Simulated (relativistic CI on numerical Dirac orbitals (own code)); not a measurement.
# One change at a time: Rg⁷³⁺

Base calculation: Dirac-Coulomb-Breit CI, separate exchange-only KLI orbitals for each configuration, model QED (radiative potential, 1s self-energy scaled to tabulated hydrogen-like ionisation energies up to Z = 110 and extrapolated), unscaled Slater integrals.

Configuration list (outside the closed core [Ar] 3d10): 4s²4p⁶4d², 4s²4p⁶4d4f, 4s²4p⁵4d³, 4s²4p⁵4d²4f, 4s4p⁶4d³, 4s4p⁶4d²4f, 4s²4p⁶4f5s, 4s²4p⁶4d5s, 4s²4p⁶4d5p, 4s²4p⁵4d²5s, 4s²4p⁶4d5d, 4s²4p⁶4d5f, 4s²4p⁶5s5p, 4s²4p⁶4d5g, 4s²4p⁶4d6s, 4s4p⁶4d²5s, 4s²4p⁶4f², 4s²4p⁵4f³, 4s4p⁶4f³, 4p⁶4d⁴, 4p⁵4d⁵, 4p⁵4d⁴4f, 4s²4p⁶4f5p, 4s²4p⁵4f²5p, 4s4p⁶4f²5p, 4s²4p⁶5s², 4s²4p⁵4f5s², 4s4p⁶4f5s², 4s²4p⁶5p², 4s²4p⁵4f5p², 4s4p⁶4f5p², 4s4p⁶4d5s², 4s4p⁵4d4f5s², 4p⁶4d4f5s². Double excitations out of closed p, d and f shells are left out; levels of such configurations are missing from the list, as are those of other unlisted configurations, and high levels can miss mixing partners. These lack a partner that the ground configuration has and come out too high: 4s²4p⁵4d²5s, 4s4p⁶4d²5s.

The lowest level and the first level of each name with at least 55 % of one term (blank where a level has no safe partner in the second run):

| Level | Base (eV) | Shift (eV) |
| --- | --- | --- |
| 4s²4p⁶4d² ³F2 | 0.000 | 0.000 |
| 4s²4p⁶4d² ³P0 | 16.779 | -0.409 |
| 4s²4p⁶4d² ³F3 | 152.275 | +2.379 |
| 4s²4p⁶4d² ¹G4 | 162.312 | +2.732 |
| 4s²4p⁶4d² ³P1 | 162.365 | +1.956 |
| 4s²4p⁶4d² ³F4 | 310.185 | +4.824 |
| 4s²4p⁶4d² ¹S0 | 333.092 | +4.041 |
| 4s²4p⁶4d4f ³H°4 | 505.813 | +3.837 |
| 4s²4p⁶4d4f ³H°5 | 568.986 | +5.586 |
| 4s²4p⁵4d³ ³I°7 | 617.977 | +7.119 |

At this charge energies of transitions that change n are usually good to better than 1 %, and those within a shell (Δn = 0) to a few per cent.

Q: One thing was changed in a second run, which moved the levels as shown. Which?
A. Breit term removed
B. configuration mixing switched off
C. QED terms removed
D. P86 correlation estimate

A: A. Breit term removed. The Breit term mainly narrows fine-structure intervals, so removing it widens them.

LS names give the leading component of a level, which can be under half, so a name can repeat, a term be missing and a line seem to break the LS rules.

Of two timed runs behind this, the shorter took 4.9 s of wall time and the longer 6.9 s, on one thread of Arm Neoverse V1. The hosts were shared with other jobs.
